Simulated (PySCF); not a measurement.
**Unknown compound**

An unknown has the formula C₈H₉N. Its calculated NMR data are:

¹H NMR (600 MHz, computed): δ 7.71 (d, 1H), 7.51 (m, 1H), 7.40 (d, 1H), 7.37 (s, 1H), 7.29 (d, 1H), 6.68 (d, 1H), 2.54 (s, 3H).

¹³C{¹H} NMR (computed): δ 157.4 (C), 153.8 (CH2), 144.3 (C), 134.8 (CH), 131.7 (CH), 130.3 (CH), 117.3 (CH), 24.1 (CH3).

[PySCF: PBE0/pcSseg-1 with gauge-including orbitals; coordinates at the GFN2-xTB level; a single conformation; isolated molecule; relativity neglected; averaged over atoms made equivalent by symmetry, fast rotation or ring inversion]

δ = σ(ref) − σ, references computed at the same level: ¹H (σref 31.72) and ¹³C (σref 186.93) vs TMS.

Q: Choose the structure that fits.
A. C=Nc1cccc(C)c1
B. C/C=C/c1ccncc1
C. C=C1C[C@@H]1n1cccc1

A: A. 

Rings plus π bonds: 5 (1 ring in the answer). 8 carbon signals for 8 carbons: no two carbons are equivalent. Carbon types of the structure: 2 × C, 4 × CH, 1 × CH2, 1 × CH3, which accounts for all hydrogens. δC 157.4: aromatic carbon bearing nitrogen; the electronegative substituent deshields the carbon that carries it. δC 153.8: C=N carbon. δC 144.3: substituted aromatic carbon. δC 134.8, 131.7, 130.3, 117.3: aromatic CH. δH 2.54: hydrogen on a methyl carbon on an aromatic ring; benzylic-type position, deshielded by the ring.

The others: C/C=C/c1ccncc1 would give 6 carbon signals, not 8; C=C1C[C@@H]1n1cccc1 would give 6 carbon signals, not 8.

Shifts are as computed. Against solution values, carbons near 30 ppm lie about +3 ppm off and those near 130 ppm about +5 ppm. Of 1211 compounds with measured shifts, 218 miss one by over three times the rms of a fit or turn the order of signals round; such compounds aren't used in these exercises. Multiplicities follow the n + 1 count of equivalent neighbours, as no J values were calculated; m marks all less simple cases, F and P coupling included.

Cost: 3 timed runs behind this (PBE0/pcSseg-1 NMR shielding; inputs of 18 atoms) needed 30 s to 1.9 min of wall time each, on one thread (processor not recorded).
